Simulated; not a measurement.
Reactions of H$_{6}$O$_{2}$Si$_{2}$, SMILES `O[SiH2][SiH2]O`.

Gas-phase electronic energies from the program, PBE0-D4/def2-TZVP geometries. CCSD(T)/CBS adds triple-zeta CCSD(T) − MP2 to the extrapolated MP2 energy (def2 sets, frozen cores). This one scheme is used for every species, atoms too. Open shells (•) are unrestricted, without spin–orbit coupling. Bonds to Zn are less sure, by a few kJ/mol each and by 10 to 20 or more in all where they break to atoms, as the def2 sets lack core-valence functions. Scalar relativity is left out up to krypton. Each species was taken in one conformer, which may not be the lowest.

**Question.** Order these by ΔE at CCSD(T)/CBS, lowest first. (Best estimate.)
A. `O[SiH2][SiH2]O` + `C[SiH2][Al]([CH3])[OH]` → `C[SiH](O)[SiH2]O` + `[CH3][Al]([OH])[SiH3]`
B. `O[SiH2][SiH2]O` + CH₃NH₂ → `CN[SiH2]O` + silanol
C. `O[SiH2][SiH2]O` + `C#C[BH][ZnH]` → `O[SiH2][BH][ZnH]` + `C#C[SiH2]O`
D. `O[SiH2][SiH2]O` → silanol + `O[SiH]`
E. `O[SiH2][SiH2]O` + `F[SiH2][SiH2]F` → `O[SiH2][SiH2][SiH2]F` + `O[SiH2]F`
F. `O[SiH2][SiH2]O` → H• + `O[SiH][SiH2]O`•
G. `O[SiH2][SiH2]O` + `C=CCC[SiH3]` → `C=C[SiH](O)[SiH2]O` + `CC[SiH3]`
H. `O[SiH2][SiH2]O` → `[OH]`• + `O[SiH2][SiH2]`•

**Answer.** B (-81.7 kJ/mol), E (-56.7 kJ/mol), G (-33.1 kJ/mol), A (-15.5 kJ/mol), C (+11.7 kJ/mol), D (+170.2 kJ/mol), F (+397.5 kJ/mol), H (+518.6 kJ/mol).

Largest T1 diagnostic: 0.016, for `C#C[BH][ZnH]`.

Wall-clock times of runs on species here (2 to 15 atoms): PBE0-D4/def2-TZVP relaxation (20 runs), 1.4 s to 1.9 min each on 2 to 4 threads, plus one NVIDIA H100 GPU for one of the runs; PBE0-D4/def2-TZVP vibrational analysis (13 runs), 2.7 s to 4.7 min each on 2 to 4 threads. They ran on various AMD EPYC, Arm Neoverse and Intel Xeon processors (where recorded). Some hosts and some GPUs were shared, so the times are rough. The program was a development build.
